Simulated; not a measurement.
Molecular dynamics of ClF3H2Hf

Input:

```yaml
crystal:
  periodic: [false, false, false]
  atoms:
    - { symbol: Hf, position_ang: [0.074702, 0.26682, -1.113837] }
    - { symbol: Cl, position_ang: [2.043168, -0.073278, 0.162397] }
    - { symbol: F, position_ang: [-0.058237, -1.069957, -2.479664] }
    - { symbol: F, position_ang: [-1.486664, 0.16347, -0.001191] }
    - { symbol: F, position_ang: [0.126869, 1.993596, -1.947086] }
    - { symbol: H, position_ang: [0.02351, -0.685574, 2.760316] }
    - { symbol: H, position_ang: [-0.723347, -0.594977, 2.618965] }
basis:
  gaussian: { orbitals: def2-SVP }
hamiltonian:
  xc: blyp
  dispersion: d4
md:
  timestep: 0.5
  n_steps: 200
  ensemble: nve
  temperature: 100.0
  initial_velocities: maxwell_boltzmann
  seed: 10887
```

Command:

```bash
$ dft run input.yaml --threads 2 --pin off --max-ram 3072MiB --backend cpu --events-out ev --progress --plain --runs-dir out
```

It starts at the highest image of a converged band. Of that band: A vibrational analysis at the climbing image gives one clearly imaginary mode, 71i cm⁻¹, and a faint second one (30i cm⁻¹) that may be numerical noise or a soft torsion: probably a first-order saddle point.

Output, in part (one step line in 4, the closing report, with atoms numbered from 0):

```
md step     0: t =     0.00 fs  T =   100.0 K  F+E_penalty+E_count = -22009.76837026 eV  E_kin = 0.064630 eV  conserved = -22009.70374026 eV  (28 SCF iters)
md step     4: t =     2.00 fs  T =    88.9 K  F+E_penalty+E_count = -22009.76095950 eV  E_kin = 0.057437 eV  conserved = -22009.70352299 eV  (31 SCF iters)
md step     8: t =     4.00 fs  T =    94.4 K  F+E_penalty+E_count = -22009.76477435 eV  E_kin = 0.061040 eV  conserved = -22009.70373395 eV  (31 SCF iters)
md step    12: t =     6.00 fs  T =    82.2 K  F+E_penalty+E_count = -22009.75665983 eV  E_kin = 0.053156 eV  conserved = -22009.70350382 eV  (31 SCF iters)
md step    16: t =     8.00 fs  T =    83.8 K  F+E_penalty+E_count = -22009.75787167 eV  E_kin = 0.054140 eV  conserved = -22009.70373203 eV  (31 SCF iters)
md step    20: t =    10.00 fs  T =    69.1 K  F+E_penalty+E_count = -22009.74815502 eV  E_kin = 0.044641 eV  conserved = -22009.70351356 eV  (31 SCF iters)
md step    24: t =    12.00 fs  T =    73.9 K  F+E_penalty+E_count = -22009.75149337 eV  E_kin = 0.047759 eV  conserved = -22009.70373423 eV  (31 SCF iters)
md step    28: t =    14.00 fs  T =    62.8 K  F+E_penalty+E_count = -22009.74410778 eV  E_kin = 0.040606 eV  conserved = -22009.70350210 eV  (32 SCF iters)
md step    32: t =    16.00 fs  T =    67.5 K  F+E_penalty+E_count = -22009.74736350 eV  E_kin = 0.043643 eV  conserved = -22009.70372031 eV  (33 SCF iters)
md step    36: t =    18.00 fs  T =    57.6 K  F+E_penalty+E_count = -22009.74073334 eV  E_kin = 0.037211 eV  conserved = -22009.70352221 eV  (33 SCF iters)
md step    40: t =    20.00 fs  T =    64.3 K  F+E_penalty+E_count = -22009.74527591 eV  E_kin = 0.041541 eV  conserved = -22009.70373470 eV  (31 SCF iters)
md step    44: t =    22.00 fs  T =    54.5 K  F+E_penalty+E_count = -22009.73876018 eV  E_kin = 0.035237 eV  conserved = -22009.70352320 eV  (33 SCF iters)
md step    48: t =    24.00 fs  T =    57.3 K  F+E_penalty+E_count = -22009.74074812 eV  E_kin = 0.037043 eV  conserved = -22009.70370501 eV  (48 SCF iters)
md step    52: t =    26.00 fs  T =    46.1 K  F+E_penalty+E_count = -22009.73331606 eV  E_kin = 0.029777 eV  conserved = -22009.70353944 eV  (33 SCF iters)
md step    56: t =    28.00 fs  T =    47.2 K  F+E_penalty+E_count = -22009.73422396 eV  E_kin = 0.030507 eV  conserved = -22009.70371675 eV  (31 SCF iters)
md step    60: t =    30.00 fs  T =    35.3 K  F+E_penalty+E_count = -22009.72639145 eV  E_kin = 0.022843 eV  conserved = -22009.70354877 eV  (32 SCF iters)
md step    64: t =    32.00 fs  T =    34.2 K  F+E_penalty+E_count = -22009.72578792 eV  E_kin = 0.022116 eV  conserved = -22009.70367156 eV  (33 SCF iters)
md step    68: t =    34.00 fs  T =    24.9 K  F+E_penalty+E_count = -22009.71963877 eV  E_kin = 0.016082 eV  conserved = -22009.70355675 eV  (32 SCF iters)
md step    72: t =    36.00 fs  T =    26.0 K  F+E_penalty+E_count = -22009.72045375 eV  E_kin = 0.016772 eV  conserved = -22009.70368131 eV  (33 SCF iters)
md step    76: t =    38.00 fs  T =    21.0 K  F+E_penalty+E_count = -22009.71714253 eV  E_kin = 0.013559 eV  conserved = -22009.70358361 eV  (33 SCF iters)
md step    80: t =    40.00 fs  T =    23.4 K  F+E_penalty+E_count = -22009.71873359 eV  E_kin = 0.015097 eV  conserved = -22009.70363648 eV  (32 SCF iters)
md step    84: t =    42.00 fs  T =    23.1 K  F+E_penalty+E_count = -22009.71852384 eV  E_kin = 0.014936 eV  conserved = -22009.70358776 eV  (31 SCF iters)
md step    88: t =    44.00 fs  T =    27.9 K  F+E_penalty+E_count = -22009.72166755 eV  E_kin = 0.018022 eV  conserved = -22009.70364601 eV  (32 SCF iters)
md step    92: t =    46.00 fs  T =    30.5 K  F+E_penalty+E_count = -22009.72333863 eV  E_kin = 0.019707 eV  conserved = -22009.70363161 eV  (31 SCF iters)
md step    96: t =    48.00 fs  T =    32.3 K  F+E_penalty+E_count = -22009.72446437 eV  E_kin = 0.020856 eV  conserved = -22009.70360866 eV  (31 SCF iters)
md step   100: t =    50.00 fs  T =    34.8 K  F+E_penalty+E_count = -22009.72610421 eV  E_kin = 0.022478 eV  conserved = -22009.70362597 eV  (32 SCF iters)
md step   104: t =    52.00 fs  T =    35.3 K  F+E_penalty+E_count = -22009.72644435 eV  E_kin = 0.022836 eV  conserved = -22009.70360836 eV  (32 SCF iters)
md step   108: t =    54.00 fs  T =    37.3 K  F+E_penalty+E_count = -22009.72777212 eV  E_kin = 0.024101 eV  conserved = -22009.70367149 eV  (31 SCF iters)
md step   112: t =    56.00 fs  T =    32.2 K  F+E_penalty+E_count = -22009.72438456 eV  E_kin = 0.020809 eV  conserved = -22009.70357568 eV  (32 SCF iters)
md step   116: t =    58.00 fs  T =    34.7 K  F+E_penalty+E_count = -22009.72605870 eV  E_kin = 0.022406 eV  conserved = -22009.70365286 eV  (33 SCF iters)
md step   120: t =    60.00 fs  T =    32.6 K  F+E_penalty+E_count = -22009.72460942 eV  E_kin = 0.021043 eV  conserved = -22009.70356600 eV  (33 SCF iters)
md step   124: t =    62.00 fs  T =    38.0 K  F+E_penalty+E_count = -22009.72824952 eV  E_kin = 0.024553 eV  conserved = -22009.70369621 eV  (33 SCF iters)
md step   128: t =    64.00 fs  T =    33.7 K  F+E_penalty+E_count = -22009.72534866 eV  E_kin = 0.021801 eV  conserved = -22009.70354752 eV  (33 SCF iters)
md step   132: t =    66.00 fs  T =    43.5 K  F+E_penalty+E_count = -22009.73180361 eV  E_kin = 0.028122 eV  conserved = -22009.70368172 eV  (33 SCF iters)
md step   136: t =    68.00 fs  T =    44.5 K  F+E_penalty+E_count = -22009.73229337 eV  E_kin = 0.028753 eV  conserved = -22009.70353999 eV  (33 SCF iters)
md step   140: t =    70.00 fs  T =    54.8 K  F+E_penalty+E_count = -22009.73911940 eV  E_kin = 0.035398 eV  conserved = -22009.70372189 eV  (31 SCF iters)
md step   144: t =    72.00 fs  T =    50.1 K  F+E_penalty+E_count = -22009.73590653 eV  E_kin = 0.032371 eV  conserved = -22009.70353569 eV  (33 SCF iters)
md step   148: t =    74.00 fs  T =    60.3 K  F+E_penalty+E_count = -22009.74271000 eV  E_kin = 0.038997 eV  conserved = -22009.70371305 eV  (31 SCF iters)
md step   152: t =    76.00 fs  T =    55.5 K  F+E_penalty+E_count = -22009.73936433 eV  E_kin = 0.035843 eV  conserved = -22009.70352122 eV  (32 SCF iters)
md step   156: t =    78.00 fs  T =    61.3 K  F+E_penalty+E_count = -22009.74332081 eV  E_kin = 0.039587 eV  conserved = -22009.70373399 eV  (31 SCF iters)
md step   160: t =    80.00 fs  T =    50.0 K  F+E_penalty+E_count = -22009.73583518 eV  E_kin = 0.032314 eV  conserved = -22009.70352081 eV  (33 SCF iters)
md step   164: t =    82.00 fs  T =    56.2 K  F+E_penalty+E_count = -22009.74001939 eV  E_kin = 0.036292 eV  conserved = -22009.70372734 eV  (31 SCF iters)
md step   168: t =    84.00 fs  T =    46.2 K  F+E_penalty+E_count = -22009.73336296 eV  E_kin = 0.029862 eV  conserved = -22009.70350103 eV  (32 SCF iters)
md step   172: t =    86.00 fs  T =    51.8 K  F+E_penalty+E_count = -22009.73719190 eV  E_kin = 0.033461 eV  conserved = -22009.70373075 eV  (49 SCF iters)
md step   176: t =    88.00 fs  T =    42.0 K  F+E_penalty+E_count = -22009.73067391 eV  E_kin = 0.027163 eV  conserved = -22009.70351114 eV  (32 SCF iters)
md step   180: t =    90.00 fs  T =    51.6 K  F+E_penalty+E_count = -22009.73709832 eV  E_kin = 0.033364 eV  conserved = -22009.70373392 eV  (32 SCF iters)
md step   184: t =    92.00 fs  T =    45.3 K  F+E_penalty+E_count = -22009.73278341 eV  E_kin = 0.029284 eV  conserved = -22009.70349986 eV  (33 SCF iters)
md step   188: t =    94.00 fs  T =    55.5 K  F+E_penalty+E_count = -22009.73962170 eV  E_kin = 0.035896 eV  conserved = -22009.70372550 eV  (31 SCF iters)
md step   192: t =    96.00 fs  T =    50.1 K  F+E_penalty+E_count = -22009.73591812 eV  E_kin = 0.032398 eV  conserved = -22009.70352051 eV  (31 SCF iters)
md step   196: t =    98.00 fs  T =    60.8 K  F+E_penalty+E_count = -22009.74301499 eV  E_kin = 0.039278 eV  conserved = -22009.70373700 eV  (31 SCF iters)
md step   200: t =   100.00 fs  T =    54.5 K  F+E_penalty+E_count = -22009.73873759 eV  E_kin = 0.035217 eV  conserved = -22009.70352020 eV  (49 SCF iters)
Total energy: -22009.73915446 eV, -808.8429951894 hartree
Atom 0 at     0.081342     0.280330    -1.109141 Å, force    -0.175344    -0.104715    -0.230971 eV/Å
Atom 1 at     2.042816    -0.120559     0.139475 Å, force     0.154124     0.065998     0.126129 eV/Å
Atom 2 at    -0.027557    -1.099216    -2.436604 Å, force    -0.024498     0.063637    -0.004205 eV/Å
Atom 3 at    -1.488335     0.159099    -0.020103 Å, force    -0.047125    -0.017329     0.077746 eV/Å
Atom 4 at     0.056925     1.994271    -1.975511 Å, force     0.087981    -0.008408     0.022660 eV/Å
Atom 5 at    -0.280042    -0.491077     2.884897 Å, force     0.462245     0.303887     0.287102 eV/Å
Atom 6 at    -0.811688    -0.897722     2.549619 Å, force    -0.457383    -0.303070    -0.278461 eV/Å
Dipole moment:     0.015275     0.034203     0.039534 e Å
```

The run went to its last step. The conserved energy stayed within 0.034 meV per atom of its start (net change 0.031 meV per atom), so the integration is sound. The temperature averaged 0.47 of the 100 K drawn at the start: a run that starts near a minimum puts about half its kinetic energy into the potential. A run of 0.1 ps of so small a system gives no equilibrium averages. The orbitals stay closed-shell, which can raise the energy where a bond breaks towards radicals; this wasn't checked here.

The step under study would form Hf1–H7, Cl2–H6 and break Hf1–Cl2, H6–H7. These pairs go: Hf1–H7 3.91 → 3.95 Å, Cl2–H6 3.35 → 3.62 Å, Hf1–Cl2 2.37 → 2.36 Å, H6–H7 0.77 → 0.75 Å. In the last frame they stand as before the step (other bonds may differ from the relaxed reactants and products). It ends as ClF3Hf + H2. Pairs count as bonded within 1.25 times the sum of covalent radii (0.12 Å more for H–H).

Last frame:

```xyz
7
Properties=species:S:1:pos:R:3
Hf 0.081 0.280 -1.109
Cl 2.043 -0.121 0.140
F -0.028 -1.099 -2.437
F -1.488 0.159 -0.020
F 0.057 1.994 -1.976
H -0.280 -0.491 2.885
H -0.812 -0.898 2.550
```

Time of the run: 6.4 min on 2 threads of Arm Neoverse V2, with other jobs on the host, peak memory 0.19 GiB.
